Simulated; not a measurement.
The structure below was handed to an optimiser as a first guess. F5OSi2 (intended: SMILES F[Si](F)O[Si](F)(F)F), flat 2D drawing taken as the geometry.

```xyz
8

F      2.9131    -0.9153     0.0000
Si     1.5451    -0.1112     0.0000
F      1.5575     1.4755     0.0000
O      0.1648    -0.8939     0.0000
Si    -1.2031    -0.0898     0.0000
F     -2.5711     0.7143     0.0000
F     -2.0072    -1.4577     0.0000
F     -0.3991     1.2781     0.0000
```
Charge 0, spin multiplicity 2.

Question: Describe the outcome of relaxing it with PBE0/def2-TZVP, unrestricted.

Answer: After 13 energy evaluations the energy has fallen by 28.8 kcal/mol and the intended bonds are there. The end point (Cs): saddle of order 2 or more (833i, 210i, 15i cm⁻¹; values under 40i may be noise). The lowest imaginary mode moves mainly Si2, O4, F1, F3. The symmetry of the start probably held the run here.
Displaced along the imaginary mode, the structure relaxes by a further 97.4 kcal/mol and now the bonds are those of the previous point (now against before: O–Si 1.60/1.62 against 1.62/1.68 Å; sorted bond angles differing by up to 71°, as square-planar Si5 becomes tetrahedral and planar Si2 pyramidal). The end point (C1): very flat minimum (lowest mode 5 cm⁻¹; its symmetry is not resolved).

Final geometry:
Bond lengths (Å): F1–Si2 1.582, Si2–F3 1.583, Si2–O4 1.621, O4–Si5 1.598, Si5–F6 1.564, Si5–F7 1.566, Si5–F8 1.568; angles (°): F1–Si2–F3 107.5, F1–Si2–O4 107.7, F3–Si2–O4 108.2, Si2–O4–Si5 157.3, O4–Si5–F6 109.9, O4–Si5–F7 110.4, O4–Si5–F8 110.7, F6–Si5–F7 108.7, F6–Si5–F8 108.8, F7–Si5–F8 108.4.

At the end point <S²> = 0.75. Bonds are judged by distance (1.2 times the sum of covalent radii, 1.32 for bridging hydrogen, 1.5 where pieces are held stiffly; atoms across a flat four-ring of two O, N, S or halogen bridges, and doubly bridged s-block atoms, are not joined).
